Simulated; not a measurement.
Calculated with an electronic-structure code (gas phase, PBE0-D4/def2-TZVP geometries, no zero-point term in ΔE). CBS: MP2 limit from def2 TZ/QZ plus the TZ coupled-cluster correction, frozen cores. DFT in def2-TZVPP. B3LYP here is the variant with VWN-RPA as its local correlation; programs differ in this. Each species was taken in one conformer, which may not be the lowest.

`CC(Cl)BS` + `CCSC` → `CSBS` + `CCC(C)Cl`  (formal exchange of groups at a B–C bond)

```
             level  ΔE (kJ/mol)
           ωB97M-V        -94.5
            B2PLYP        -96.8
              PBE0        -98.1
             B3LYP        -95.5
     HF/def2-TZVPP        -97.8
SCS-MP2/def2-TZVPP        -97.1
     MP2/CBS(def2)        -98.5
    CCSD/CBS(def2)        -95.7
```

Task: What does CCSD(T)/CBS give? (An estimate is asked.)

Result: Computed: -95.7 kJ/mol. The listed levels differ from it by 1.2, -1.1, -2.4, 0.2, -2.1, -1.4, -2.8, 0.0 kJ/mol.

Largest T1 diagnostic among the species: 0.013.

CCSD(T)/CBS has its own doubt, a few kJ/mol and more with outer-core shells, so smaller differences from it don't rank the levels.

Wall times of runs on species here (9 to 14 atoms): PBE0-D4/def2-TZVPP single point (4 runs), 2.6 to 6 s each; PBE0-D4/def2-TZVP vibrational analysis (3 runs), 2.1 to 3.9 min each. They ran on 2 to 4 threads of various Arm Neoverse and Intel Xeon processors. The hosts were shared, so the times are rough. The program was a development build.
